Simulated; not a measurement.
Two isomers of C2H5GeNO: A = `C=[N][GeH]1[CH2][O]1`, B = `N=C1[CH2][GeH2][O]1`.

Gas-phase electronic energies from the program, PBE0-D4/def2-TZVP geometries. CCSD(T)/CBS adds triple-zeta CCSD(T) − MP2 to the extrapolated MP2 energy (def2 sets, frozen cores). Functionals use def2-TZVPP. For Ge outer-core shells are correlated without core-valence functions, which leaves a few kJ/mol of doubt a bond. Scalar relativity is left out up to krypton. One conformer a species, not always the lowest.

Task: Which is lower in electronic energy at CCSD(T)/CBS, and by how much? (An estimate is asked.)

Result: Computed: B, by 33.0 kcal/mol.

Task: Give E(B) − E(A) in kcal/mol with ωB97M-V, PBE-D4, r2SCAN-D4, CCSD(T)/def2-TZVPP, HF/def2-TZVPP, B2PLYP, MP2/def2-TZVPP. (Best estimate.)

Result: Computed: ωB97M-V -36.1, PBE-D4 -34.5, r2SCAN-D4 -35.7, CCSD(T)/def2-TZVPP -33.9, HF/def2-TZVPP -37.7, B2PLYP -33.7, MP2/def2-TZVPP -34.6. None reverses the order clearly.

Largest T1 diagnostic: 0.015.

In def2-TZVPP, CCSD(T) changes the Hartree–Fock value by +3.9 kcal/mol (the triples alone add +0.8 kcal/mol) and MP2 changes it by +3.2 kcal/mol. From PBE to PBE0 (25 % exact exchange), in def2-TZVPP and without D4, E(B) − E(A) moves by −2.7 kcal/mol.

Wall times of runs on species here (10 atoms): PBE-D4/def2-TZVPP single point (2 runs), 1.6 to 2.8 s each; CCSD(T)/def2-TZVPP single point (2 runs), 1.8 to 3.5 min each. They ran on 4 threads of Arm Neoverse V1 or Intel Xeon Platinum 8488C. The hosts were shared, and the program was a development build.
